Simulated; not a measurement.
Reactions of C$_{2}$H$_{10}$BNSi (`CBN(C)[SiH3]`).

Gas-phase electronic energies from the program, PBE0-D4/def2-TZVP geometries. CCSD(T)/CBS adds triple-zeta CCSD(T) − MP2 to the extrapolated MP2 energy (def2 sets, frozen cores). This one scheme is used for every species. Functionals use def2-TZVPP. Triplets are unrestricted, without spin–orbit coupling. For Ge outer-core shells are correlated without core-valence functions, which leaves a few kJ/mol of doubt a bond. Scalar relativity is left out up to krypton. Each species was taken in one conformer, which may not be the lowest.

```json
{"reaction": "`CBN(C)[SiH3]` + `CBCN` → `CBCNC` + `CBN[SiH3]`", "CCSD(T)/CBS(def2) (kJ/mol)": "-10"}
{"reaction": "`CBN(C)[SiH3]` + `CNCS` → `CNCSC` + `BN(C)[SiH3]`", "CCSD(T)/CBS(def2) (kJ/mol)": "?"}
{"reaction": "`CBN(C)[SiH3]` + `CC(=N)F` → `C/N=C(/C)F` + `CBN[SiH3]`", "CCSD(T)/CBS(def2) (kJ/mol)": "-18"}
{"reaction": "`CBN(C)[SiH3]` + `[SH][GeH3]` → `CB[S][GeH3]` + `CN[SiH3]`", "CCSD(T)/CBS(def2) (kJ/mol)": "43"}
{"reaction": "`CBN(C)[SiH3]` + `C=N` → `C=NBC` + `CN[SiH3]`", "CCSD(T)/CBS(def2) (kJ/mol)": "31"}
{"reaction": "`CBN(C)[SiH3]` → `CBN[SiH3]` + `[CH2]` (triplet)", "CCSD(T)/CBS(def2) (kJ/mol)": "399"}
{"reaction": "`CBN(C)[SiH3]` + SiH₄ → `CN([SiH3])B[SiH3]` + CH₄", "CCSD(T)/CBS(def2) (kJ/mol)": "?"}
{"reaction": "`CBN(C)[SiH3]` → `CBC(N)[SiH3]`", "CCSD(T)/CBS(def2) (kJ/mol)": "173"}
{"reaction": "`CBN(C)[SiH3]` + `[OH][Al]([O][SiH3])[O][SiH3]` → `[SiH3][O][Al]([O][SiH3])[O][SiH3]` + `CBNC`", "CCSD(T)/CBS(def2) (kJ/mol)": "?"}
{"reaction": "`CBN(C)[SiH3]` + `OBCO` → `CB(O)CO` + `BN(C)[SiH3]`", "CCSD(T)/CBS(def2) (kJ/mol)": "1"}
```

Question: Fill in the missing values. (Estimate.)

Answer: Computed: `CBN(C)[SiH3]` + `CNCS` → `CNCSC` + `BN(C)[SiH3]`: +37.1 kJ/mol; `CBN(C)[SiH3]` + SiH₄ → `CN([SiH3])B[SiH3]` + CH₄: +12.9 kJ/mol; `CBN(C)[SiH3]` + `[OH][Al]([O][SiH3])[O][SiH3]` → `[SiH3][O][Al]([O][SiH3])[O][SiH3]` + `CBNC`: -75.0 kJ/mol.

Largest T1 diagnostic: 0.014, for `C=NBC`.

Wall times of runs on species here (3 to 16 atoms): PBE0-D4/def2-TZVPP single point (24 runs), 0.25 to 5.5 s each on 2 to 8 threads, plus one NVIDIA H100 GPU for one of the runs; PBE0-D4/def2-TZVP vibrational analysis (20 runs), 1.7 s to 3.9 min each on 2 to 8 threads, plus one NVIDIA H100 GPU for one of the runs. They ran on various AMD EPYC, Arm Neoverse and Intel Xeon processors (where recorded). Some hosts and some GPUs were shared, so the times are rough. The program was a development build.
